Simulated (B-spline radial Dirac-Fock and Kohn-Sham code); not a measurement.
Ionisation of each subshell: Np⁵⁺

System: neptunium as Np⁵⁺, configuration 1s2 2s2 2p6 3s2 3p6 3d10 4s2 4p6 4d10 4f14 5s2 5p6 5d10 5f1 6s2 6p6 7s1 (not the ground configuration); nuclear rms radius 5.7436 fm (A = 237).

These are calculated numbers from an atomic code on a B-spline grid; the model is Dirac-Fock (average of configuration) total-energy differences with a finite nucleus, the Breit interaction including its frequency dependence, and self-energy and vacuum-polarisation corrections. Electron correlation is not included. Energies are counted from the vacuum level. Subshells whose hole state is unreliable or did not converge are left out.

All terms are in eV, carry their sign (relaxation lowers the binding energy) and add up to the binding energy; ⟨r⟩ is the mean radius of the orbital in the initial state.

| subshell | −ε (Koopmans) | relaxation | Breit | QED | binding energy | ⟨r⟩ (bohr) |
| --- | --- | --- | --- | --- | --- | --- |
| K (1s) | 119607.1 | -103.14 | -498.43 | -266.08 | 118739.4 | 0.013 |
| L1 (2s) | 22676.9 | -60.63 | -62.10 | -44.29 | 22509.9 | 0.056 |
| L2 (2p1/2) | 21850.3 | -66.56 | -102.80 | -3.65 | 21677.3 | 0.045 |
| L3 (2p3/2) | 17807.0 | -60.24 | -54.43 | -5.79 | 17686.6 | 0.055 |
| M1 (3s) | 5882.3 | -33.17 | -12.25 | -10.41 | 5826.5 | 0.145 |
| M2 (3p1/2) | 5507.1 | -34.80 | -20.74 | -1.15 | 5450.4 | 0.136 |
| M3 (3p3/2) | 4563.4 | -31.34 | -10.19 | -1.54 | 4520.3 | 0.154 |
| M4 (3d3/2) | 3973.6 | -35.10 | -8.99 | 0.75 | 3930.2 | 0.133 |
| M5 (3d5/2) | 3784.7 | -33.97 | -5.89 | 0.28 | 3745.1 | 0.139 |
| N1 (4s) | 1605.8 | -14.22 | -2.76 | -2.75 | 1586.1 | 0.314 |
| N2 (4p1/2) | 1435.0 | -14.38 | -4.82 | -0.22 | 1415.6 | 0.313 |
| N3 (4p3/2) | 1184.4 | -12.61 | -1.99 | -0.33 | 1169.5 | 0.348 |
| N4 (4d3/2) | 911.7 | -12.91 | -1.44 | 0.24 | 897.6 | 0.344 |
| N5 (4d5/2) | 865.4 | -12.39 | -0.69 | 0.13 | 852.5 | 0.355 |
| N6 (4f5/2) | 505.9 | -13.24 | 0.06 | 0.22 | 493.0 | 0.344 |
| N7 (4f7/2) | 493.9 | -12.97 | 0.39 | 0.18 | 481.5 | 0.349 |
| O1 (5s) | 425.5 | -4.86 | -0.56 | -0.66 | 419.5 | 0.655 |
| O2 (5p1/2) | 355.8 | -4.60 | -1.00 | -0.02 | 350.2 | 0.681 |
| O3 (5p3/2) | 295.4 | -3.88 | -0.32 | -0.04 | 291.2 | 0.754 |
| O4 (5d3/2) | 188.9 | -3.39 | -0.13 | 0.08 | 185.5 | 0.837 |
| O5 (5d5/2) | 179.6 | -3.19 | 0.01 | 0.06 | 176.4 | 0.863 |
| O6,7 (5f) | 71.48 | -1.73 | 0.14 | 0.05 | 69.94 | 1.175 |
| P2 (6p1/2) | 94.01 | -0.86 | -0.19 | 0.01 | 92.97 | 1.498 |
| P3 (6p3/2) | 81.04 | -0.64 | -0.05 | 0.00 | 80.36 | 1.665 |
| Q1 (7s) | 45.15 | -0.08 | -0.03 | -0.04 | 45.00 | 2.824 |

For the deepest level, K (1s), the Breit terms make up -0.420 % of the binding energy, QED -0.224 % and orbital relaxation -0.087 %.

Spin-orbit splittings: 2p 3990.7 eV, 3p 930.1 eV, 3d 185.1 eV, 4p 246.1 eV, 4d 45.10 eV, 4f 11.44 eV, 5p 58.97 eV, 5d 9.02 eV.
